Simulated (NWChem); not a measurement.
```csv
,SMILES,formula,geometry optimised at
A,[I][Au]<-[NH3],AuNH3I,PBE0/def2-SVP
B,[NH3]->[Au][Br],AuNH3Br,PBE0/def2-SVP
C,[NH3]->[Au][F],AuNH3F,PBE0/def2-SVP
D,[NH3]->[AuH],AuNH4,PBE0/def2-SVP
```

### Question
Rank by static isotropic polarisability, lowest first, as NWChem gives it at CAM-B3LYP/def2-SVPD; def2 core potentials past Kr.

### Answer
C (41.9 bohr³), D (49.0 bohr³), B (66.1 bohr³), A (81.4 bohr³)
